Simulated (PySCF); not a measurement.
# EPR parameters of C8H11

Compound: C8H11 (doublet state).
Geometry (GFN2-xTB, Å), atoms numbered from 1 in this order:
```
atom  x, y, z in Å
C1     0.5737    0.7218    2.4066
C2     0.2237    0.2343    1.3709
C3    -0.1868   -0.3990    0.1311
C4    -0.8337   -1.7520    0.4560
C5    -1.1496    0.4532   -0.6488
C6    -1.3716    1.7378   -0.4443
C7     1.0978   -0.6528   -0.7592
C8     1.8204    0.5723   -1.0979
H9     0.8745    1.1601    3.3110
H10   -1.7252   -1.5996    1.0617
H11   -0.1424   -2.3810    1.0129
H12   -1.1167   -2.2680   -0.4594
H13   -1.6579   -0.0723   -1.4475
H14   -2.0636    2.2965   -1.0517
H15   -0.8711    2.2800    0.3406
H16    1.7373   -1.3295   -0.1865
H17    0.7516   -1.1607   -1.6627
H18    1.5278    1.1596   -1.9468
H19    2.5017    1.0085   -0.3933
```

The hyperfine couplings belong to this conformer and change with its torsions.

The species is `C#C[C@@](C)(C=C)C[CH2]` [radical].

The calculation used UKS B3LYP, pcH-1 on C H, non-relativistic, mean-field spin-orbit, GIAO in PySCF 2.14.0. Isolated species at its GFN2-xTB geometry (one conformer only). Couplings are sensitive to structure, and on GFN2-xTB geometries they can be far from those on DFT ones. The SCF solution wasn't tested for stability.

* g1, g2, g3: 2.00216, 2.00276, 2.00290
* g_iso: 2.00261
* Form of g: rhombic: the two nearest values differ by 20 % of g3 − g1
* ⟨S²⟩: 0.7536 (exact 0.7500)
* α and β electrons: 30, 29
* Total energy: -311.34413 Eh
* Basis functions: 310

Isotropic coupling and dipolar principal values T1 to T3, in MHz; ρ(0) is the spin density at the nucleus:

| atom | isotope | a_iso | T1 | T2 | T3 | Mulliken spin population | ρ(0) (bohr⁻³) |
| --- | --- | --- | --- | --- | --- | --- | --- |
| C1 | 13C | 1.2 | -0.8 | 0.2 | 0.7 | 0.01 | 0.0011 |
| C2 | 13C | -3.7 | -1.4 | -0.3 | 1.7 | -0.01 | -0.0033 |
| C3 | 13C | 83.0 | -7.7 | -7.2 | 14.9 | 0.07 | 0.0738 |
| C4 | 13C | -1.6 | -0.9 | -0.9 | 1.8 | 0.00 | -0.0014 |
| C5 | 13C | -1.6 | -1.4 | -0.8 | 2.2 | 0.00 | -0.0015 |
| C6 | 13C | 3.0 | -0.6 | -0.3 | 0.9 | 0.00 | 0.0026 |
| C7 | 13C | -30.7 | -1.6 | -1.5 | 3.1 | -0.09 | -0.0273 |
| C8 | 13C | 99.0 | -80.9 | -80.0 | 160.9 | 1.07 | 0.0880 |
| H9 | 1H | -0.5 | -0.9 | -0.8 | 1.7 | 0.00 | -0.0001 |
| H10 | 1H | 6.2 | -1.4 | -0.5 | 1.9 | 0.00 | 0.0014 |
| H11 | 1H | 0.2 | -1.6 | -0.9 | 2.4 | 0.00 | 0.0001 |
| H12 | 1H | 0.0 | -1.5 | -0.9 | 2.4 | 0.00 | 0.0000 |
| H13 | 1H | -0.5 | -2.0 | -1.4 | 3.4 | 0.00 | -0.0001 |
| H14 | 1H | 0.5 | -1.1 | -0.9 | 2.0 | 0.00 | 0.0001 |
| H15 | 1H | 1.3 | -2.2 | -1.7 | 3.8 | 0.00 | 0.0003 |
| H16 | 1H | 37.9 | -5.2 | -4.5 | 9.6 | 0.02 | 0.0085 |
| H17 | 1H | 31.3 | -5.2 | -4.4 | 9.6 | 0.01 | 0.0070 |
| H18 | 1H | -60.3 | -38.9 | -0.6 | 39.4 | -0.04 | -0.0135 |
| H19 | 1H | -61.0 | -38.8 | -0.6 | 39.4 | -0.04 | -0.0136 |

The largest Mulliken spin populations are on C8 (+1.07), C7 (-0.09) and C3 (+0.07). C8 is the only atom above +0.15. The positive populations add up to 1.19 and the negative ones to -0.19, together 2S = 1. The angles at C8 add up to 358.7°, so it is planar; its axial dipolar tensor and the negative couplings of its protons fit spin in a p orbital normal to that plane.

Axes: g2 points within 4° of the C7–C8 bond.

Under fast tumbling the dipolar parts average out, and these isotropic splittings remain: 2 × 1H (H18/H19, I = 1/2, 3 lines) with 2.16 mT, 1 × 1H (H16, I = 1/2, 2 lines) with 1.35 mT, 1 × 1H (H17, I = 1/2, 2 lines) with 1.12 mT, 3 × 1H (H10/H11/H12, I = 1/2, 4 lines) with 0.08 mT and 1 × 1H (H15, I = 1/2, 2 lines) with 0.05 mT.

Class means assume fast exchange of nuclei equivalent by connectivity; if that motion is slow, each nucleus keeps its own coupling. The three 1H nuclei of mean +2.1 MHz run from 0.0 to 6.2 MHz in the frozen geometry.

The 13C coupling of C8 (99.0 MHz) shows only in satellite lines or after enrichment, since that isotope makes up about 1.07 % of natural carbon.

β density exceeds α density at some nuclei, such as C7 (-0.0273), H18/H19 (-0.0136) and C2 (-0.0033), spin density in bohr⁻³. In a single determinant that takes different orbitals for the two spins, that is spin polarisation.

Time and hardware: the PySCF run behind this (19 atoms in its input) took 96 s of wall time on one thread of Arm Neoverse V2, with a peak memory of 1 GiB. The host was shared, so the time is rough.
